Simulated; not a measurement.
Steps of a relaxation of C$_{4}$H$_{9}$B, SMILES `C=C(C)BC` with RKS PBE0-D4/def2-TZVP.

```sh
$ dft run in.yaml --threads 4 --pin off --events-out ev --progress --plain --max-ram 10444MiB
```

```yaml
crystal:
  periodic: [false, false, false]
  atoms:
    - {symbol: C, position_ang: [-0.925912, 1.586967, 0.949269]}
    - {symbol: C, position_ang: [-0.152659, 0.635757, 0.360025]}
    - {symbol: C, position_ang: [1.355258, 0.736330, 0.371996]}
    - {symbol: B, position_ang: [-0.881508, -0.560155, -0.333160]}
    - {symbol: C, position_ang: [-0.143719, -1.754217, -1.030001]}
    - {symbol: H, position_ang: [-2.025285, 1.506450, 0.937683]}
    - {symbol: H, position_ang: [-0.497610, 2.471139, 1.458032]}
    - {symbol: H, position_ang: [1.811929, -0.158198, 0.847242]}
    - {symbol: H, position_ang: [1.721603, 1.633942, 0.910354]}
    - {symbol: H, position_ang: [1.761935, 0.767012, -0.661614]}
    - {symbol: H, position_ang: [-2.104054, -0.572015, -0.281457]}
    - {symbol: H, position_ang: [-0.672740, -2.130518, -1.930065]}
    - {symbol: H, position_ang: [-0.186417, -2.603658, -0.303658]}
    - {symbol: H, position_ang: [0.926281, -1.588037, -1.265744]}
basis:
  gaussian: {orbitals: def2-TZVP}
hamiltonian: {xc: pbe0, dispersion: d4}
relax: {f_tol: 0.005, max_steps: 150}
```

Positions (Å) and forces (eV/Å) along the path, 10 of 20 steps:

```xyz
14
step=1 energy=-4966.1090 eV
C    -0.926    1.587    0.949    0.298   -0.358   -0.221
C    -0.153    0.636    0.360   -0.418    0.540    0.332
C     1.355    0.736    0.372    0.281   -0.020   -0.023
B    -0.882   -0.560   -0.333   -0.203    0.065    0.040
C    -0.144   -1.754   -1.030    0.093   -0.312   -0.043
H    -2.025    1.506    0.938    0.598    0.024   -0.006
H    -0.498    2.471    1.458   -0.213   -0.482   -0.277
H     1.812   -0.158    0.847   -0.245    0.426   -0.199
H     1.722    1.634    0.910   -0.219   -0.422   -0.253
H     1.762    0.767   -0.662   -0.222    0.011    0.483
H    -2.104   -0.572   -0.281    0.462    0.016   -0.013
H    -0.673   -2.131   -1.930    0.267    0.210    0.416
H    -0.186   -2.604   -0.304    0.034    0.383   -0.326
H     0.926   -1.588   -1.266   -0.514   -0.081    0.092
14
step=3 energy=-4966.1698 eV
C    -0.912    1.569    0.936    0.000   -0.016    0.012
C    -0.150    0.631    0.356    0.007   -0.009    0.004
C     1.347    0.735    0.370   -0.001    0.006   -0.003
B    -0.876   -0.557   -0.327   -0.004    0.013   -0.018
C    -0.147   -1.748   -1.019    0.006   -0.010    0.014
H    -1.994    1.487    0.928   -0.005    0.007   -0.006
H    -0.490    2.438    1.438    0.001    0.009   -0.002
H     1.797   -0.141    0.845   -0.001   -0.005    0.003
H     1.693    1.624    0.902    0.002    0.005    0.003
H     1.747    0.772   -0.647    0.001    0.001   -0.006
H    -2.077   -0.561   -0.276   -0.004   -0.003    0.005
H    -0.667   -2.103   -1.913   -0.006    0.005   -0.003
H    -0.192   -2.591   -0.312   -0.001   -0.005   -0.002
H     0.907   -1.585   -1.252    0.004    0.003    0.000
14
step=4 energy=-4966.1697 eV rejected
C    -0.912    1.566    0.941   -0.004    0.028   -0.047
C    -0.150    0.630    0.359    0.004    0.001   -0.010
C     1.347    0.736    0.370   -0.001   -0.004    0.009
B    -0.876   -0.557   -0.328    0.002   -0.012    0.024
C    -0.147   -1.748   -1.018    0.005    0.001    0.000
H    -1.994    1.490    0.923   -0.003   -0.010    0.020
H    -0.490    2.438    1.436    0.002   -0.006    0.019
H     1.799   -0.141    0.843    0.004   -0.004    0.002
H     1.693    1.625    0.902    0.001    0.004    0.002
H     1.745    0.774   -0.649   -0.001    0.000   -0.005
H    -2.077   -0.562   -0.274   -0.004    0.003   -0.006
H    -0.665   -2.099   -1.915   -0.003   -0.001   -0.006
H    -0.196   -2.593   -0.313   -0.004   -0.001   -0.001
H     0.908   -1.587   -1.247    0.003    0.001   -0.002
14
step=7 energy=-4966.1699 eV
C    -0.912    1.567    0.939    0.000    0.013   -0.007
C    -0.149    0.630    0.358   -0.004    0.004   -0.006
C     1.348    0.739    0.368   -0.003   -0.003    0.002
B    -0.875   -0.559   -0.324    0.005   -0.007    0.009
C    -0.147   -1.751   -1.015   -0.002    0.006   -0.001
H    -1.994    1.487    0.927    0.001   -0.006    0.004
H    -0.491    2.438    1.437    0.001   -0.004    0.003
H     1.801   -0.137    0.843    0.002    0.001   -0.001
H     1.693    1.629    0.898    0.000   -0.001    0.000
H     1.745    0.775   -0.651    0.001    0.000    0.002
H    -2.076   -0.563   -0.273    0.000    0.000    0.000
H    -0.660   -2.087   -1.921    0.005   -0.002    0.001
H    -0.210   -2.603   -0.321   -0.003    0.003   -0.004
H     0.912   -1.594   -1.235   -0.002   -0.004    0.000
14
step=9 energy=-4966.1701 eV
C    -0.912    1.566    0.940    0.000    0.016   -0.003
C    -0.148    0.631    0.358   -0.004    0.003   -0.005
C     1.349    0.744    0.363   -0.005   -0.002    0.001
B    -0.872   -0.562   -0.318    0.007   -0.011    0.006
C    -0.146   -1.755   -1.009   -0.006   -0.013   -0.008
H    -1.993    1.483    0.932    0.001   -0.007    0.002
H    -0.492    2.439    1.437    0.002   -0.005    0.001
H     1.807   -0.129    0.838    0.001    0.001   -0.001
H     1.693    1.638    0.890    0.000   -0.001    0.000
H     1.742    0.780   -0.658    0.002   -0.001    0.002
H    -2.074   -0.567   -0.267   -0.001   -0.001    0.000
H    -0.644   -2.060   -1.935    0.019    0.004    0.023
H    -0.244   -2.624   -0.339    0.000    0.026   -0.020
H     0.920   -1.613   -1.202   -0.016   -0.007    0.001
14
step=11 energy=-4966.1702 eV
C    -0.912    1.567    0.940    0.000   -0.002    0.003
C    -0.147    0.632    0.358    0.001   -0.002    0.002
C     1.349    0.747    0.360    0.000   -0.001    0.001
B    -0.871   -0.565   -0.313    0.000    0.008   -0.014
C    -0.145   -1.757   -1.007    0.002   -0.030    0.003
H    -1.993    1.480    0.937    0.000    0.001    0.000
H    -0.492    2.441    1.435    0.000    0.001   -0.002
H     1.809   -0.123    0.837    0.000    0.000    0.000
H     1.693    1.642    0.883    0.000    0.000    0.000
H     1.741    0.780   -0.661   -0.001    0.000    0.000
H    -2.072   -0.572   -0.260    0.000   -0.003    0.005
H    -0.632   -2.043   -1.945    0.009    0.008    0.019
H    -0.266   -2.634   -0.352    0.003    0.021   -0.019
H     0.925   -1.624   -1.182   -0.014   -0.001    0.002
14
step=14 energy=-4966.1702 eV rejected
C    -0.912    1.566    0.942   -0.002    0.009   -0.032
C    -0.147    0.632    0.360    0.003   -0.006    0.012
C     1.349    0.751    0.357    0.004    0.002   -0.001
B    -0.868   -0.569   -0.305   -0.008    0.007    0.004
C    -0.144   -1.759   -1.004    0.004   -0.033    0.006
H    -1.993    1.477    0.940    0.001   -0.001    0.009
H    -0.493    2.446    1.427   -0.001   -0.005    0.012
H     1.813   -0.115    0.840   -0.001    0.001    0.000
H     1.692    1.651    0.873   -0.001   -0.001   -0.001
H     1.739    0.777   -0.666   -0.001    0.000    0.000
H    -2.070   -0.583   -0.244    0.002    0.002   -0.002
H    -0.614   -2.012   -1.960    0.003    0.007    0.010
H    -0.297   -2.650   -0.376    0.007    0.019   -0.017
H     0.931   -1.640   -1.154   -0.009    0.000    0.000
14
step=16 energy=-4966.1703 eV
C    -0.912    1.567    0.940    0.000   -0.002   -0.008
C    -0.147    0.632    0.361    0.001    0.000    0.001
C     1.350    0.751    0.357    0.002    0.000    0.000
B    -0.868   -0.570   -0.304   -0.006    0.006    0.004
C    -0.144   -1.759   -1.003    0.001   -0.013    0.004
H    -1.993    1.477    0.940    0.000    0.001    0.002
H    -0.493    2.446    1.427   -0.001   -0.001    0.002
H     1.813   -0.114    0.841   -0.001    0.001   -0.001
H     1.692    1.652    0.871   -0.001   -0.001   -0.001
H     1.739    0.775   -0.666    0.000    0.000    0.001
H    -2.069   -0.583   -0.243    0.001    0.001   -0.001
H    -0.614   -2.009   -1.960   -0.001    0.003    0.000
H    -0.298   -2.652   -0.379    0.003    0.004   -0.005
H     0.931   -1.641   -1.152    0.001    0.000    0.000
14
step=17 energy=-4966.1703 eV
C    -0.912    1.567    0.939    0.001   -0.002   -0.007
C    -0.146    0.631    0.362    0.000    0.000    0.003
C     1.350    0.753    0.356    0.003    0.001   -0.001
B    -0.867   -0.573   -0.299   -0.008    0.007    0.003
C    -0.144   -1.761   -1.001   -0.004   -0.019    0.001
H    -1.993    1.475    0.942    0.000    0.002    0.002
H    -0.494    2.449    1.423   -0.001   -0.002    0.002
H     1.816   -0.109    0.844   -0.001    0.001   -0.001
H     1.692    1.657    0.865   -0.001   -0.002   -0.001
H     1.738    0.772   -0.668    0.000    0.000    0.001
H    -2.068   -0.588   -0.235    0.002    0.001   -0.001
H    -0.606   -1.993   -1.967    0.005    0.004    0.008
H    -0.313   -2.661   -0.393    0.006    0.010   -0.009
H     0.933   -1.649   -1.139   -0.001   -0.002   -0.001
14
step=20 energy=-4966.1703 eV
C    -0.912    1.567    0.939    0.000    0.003   -0.001
C    -0.145    0.631    0.362   -0.001   -0.002    0.002
C     1.350    0.755    0.353   -0.002    0.000   -0.001
B    -0.866   -0.576   -0.293    0.002    0.001   -0.001
C    -0.144   -1.764   -0.997    0.000    0.000   -0.003
H    -1.992    1.474    0.944    0.000   -0.001    0.000
H    -0.494    2.450    1.421    0.001    0.000    0.001
H     1.818   -0.104    0.843    0.000   -0.001    0.000
H     1.691    1.662    0.859    0.000    0.001    0.001
H     1.736    0.772   -0.671    0.000    0.000   -0.001
H    -2.067   -0.591   -0.228    0.000   -0.001    0.000
H    -0.595   -1.972   -1.974    0.003    0.000    0.004
H    -0.330   -2.674   -0.409   -0.001    0.002   -0.001
H     0.936   -1.659   -1.120   -0.003   -0.001    0.000
```

Hardware: 4 threads of an Arm Neoverse V2 on a shared host. Wall time 55 s, peak host memory 0.51 GiB.
